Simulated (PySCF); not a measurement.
Isotope clusters of molecular radical cations, worked from isotope masses and abundances (centroid m/z, relative intensity):

1. 144.1077 (100.0), 145.1092 (12.5), 146.1056 (4.0)
2. 122.0014 (100.0), 123.0017 (12.4), 123.9987 (7.4), 124.9994 (0.5)
3. 138.1403 (100.0), 139.1437 (11.0), 140.1471 (0.5)

Lines and terms under 0.3 % are left out. Candidates, as SMILES:
A. `CC(C)(C)[C@@H]1C[C@@H]1C1CC1`
B. `C=C[Si@@H](F)O[SiH3]`
C. `C[Si](C)(C)N1CCCN1`

**Question.** Match clusters and compounds, and give each formula.

**Answer.** 
1 = C, C6H16N2Si, monoisotopic mass of the neutral 144.1083 u; relative to that species, one 13C gives 6.5 % at +1, one 29Si gives 5.1 % at +1, one 15N gives 0.7 % at +1 and one 30Si gives 3.3 % at +2.
2 = B, C2H7FOSi2, monoisotopic mass of the neutral 122.0019 u; relative to that species, one 29Si gives 10.2 % at +1, one 13C gives 2.2 % at +1 and one 30Si gives 6.7 % at +2.
3 = A, C10H18, monoisotopic mass of the neutral 138.1409 u; relative to that species, one 13C gives 10.8 % at +1.

**Question.** Weight all lines of cluster 2 by their intensities. What mean results?

**Answer.** 122.245 u over all lines, faint ones too (the ion lacks one electron, 0.0005 u); standard atomic weights give 122.245 g/mol for C2H7FOSi2.

**Question.** Give the exact less the nominal mass of each, in mDa.

**Answer.** C10H18 +140.9, C2H7FOSi2 +1.9, C6H16N2Si +108.3 (neutral, monoisotopic).

Abundances used (%; other tables differ somewhat): 12C 98.93, 13C 1.07; 28Si 92.2297, 29Si 4.6832, 30Si 3.0872; 14N 99.632, 15N 0.368; 1H 99.9885, 2H 0.0115; 16O 99.757, 17O 0.038, 18O 0.205.

A cluster can't tell isomers apart.

Masses and patterns are calculated from tabulated isotope masses and abundances.

Timing: 3 timed runs behind this (inputs of 13 to 28 atoms) took 25 s to 6.8 min of wall time each, on one thread of Arm Neoverse V1 (where recorded). Some hosts were shared, so the times are rough.
